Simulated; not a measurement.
Reactions of Cl2GeH6Si2 (`[SiH3][Ge]([SiH3])([Cl])[Cl]`).

Gas-phase electronic energies from the program, PBE0-D4/def2-TZVP geometries. CCSD(T)/CBS adds triple-zeta CCSD(T) − MP2 to the extrapolated MP2 energy (def2 sets, frozen cores). This one scheme is used for every species, atoms too. For atomizations the MP2-based limit and the directly extrapolated one differ by several kJ/mol either way, and by 10 to 25 for some Ge, Se and Sn compounds, so smaller differences from it don't rank the levels. Open shells (•) are unrestricted, without spin–orbit coupling. Spin–orbit coupling would lower the free atoms: a little for Cl, Si; clearly for Ge. Bonds to Ge are less sure, by a few kJ/mol each and by 10 to 20 or more in all where they break to atoms, as the def2 sets lack core-valence functions. Scalar relativity is left out up to krypton. Each species was taken in one conformer, which may not be the lowest.

```csv
reaction,CCSD(T)/def2-SVP (eV),CCSD/CBS(def2) (eV),HF/CBS(def2) (eV),MP2/CBS(def2) (eV),CCSD(T)/CBS(def2) (eV)
`[SiH3][Ge]([SiH3])([Cl])[Cl]` + H₂O → `[OH][Ge]([SiH3])([Cl])[Cl]` + SiH₄,-0.41,-0.18,-0.46,-0.17,-0.16
`[SiH3][Ge]([SiH3])([Cl])[Cl]` + `C[SiH](O)BO` → `C[SiH]([SiH3])BO` + `[OH][Ge]([SiH3])([Cl])[Cl]`,0.38,0.67,0.69,0.68,0.64
`[SiH3][Ge]([SiH3])([Cl])[Cl]` + `O[SiH2]F` → `F[SiH2][SiH3]` + `[OH][Ge]([SiH3])([Cl])[Cl]`,0.86,1.08,1.04,1.14,1.07
`[SiH3][Ge]([SiH3])([Cl])[Cl]` + `CC(Cl)(Cl)Cl` → `[SiH3][Ge]([Cl])([Cl])[Cl]` + `CC([SiH3])(Cl)Cl`,-1.26,-1.24,-1.44,-1.26,-1.22
`[SiH3][Ge]([SiH3])([Cl])[Cl]` + `C#CO` → `C#C[SiH3]` + `[OH][Ge]([SiH3])([Cl])[Cl]`,-1.47,-1.62,-1.74,-1.71,-1.62
`[SiH3][Ge]([SiH3])([Cl])[Cl]` → 2 Cl• + Ge• + 6 H• + 2 Si•,29.95,32.18,24.49,32.63,32.60
`[SiH3][Ge]([SiH3])([Cl])[Cl]` + HCl → `[SiH3][Ge]([Cl])([Cl])[Cl]` + SiH₄,-0.63,-0.53,-0.76,-0.57,-0.52
```

Largest T1 diagnostic: 0.014, for `C[SiH]([SiH3])BO`.

Wall times of runs on species here (2 to 14 atoms): CCSD(T)/def2-SVP single point (14 runs), 0.1 to 10 s each; PBE0-D4/def2-TZVP relaxation (14 runs), 0.65 to 48 s each; PBE0-D4/def2-TZVP vibrational analysis (14 runs), 0.8 s to 4 min each. They ran on 2 to 4 threads of various Arm Neoverse and Intel Xeon processors (where recorded). Some hosts were shared, and the program was a development build.
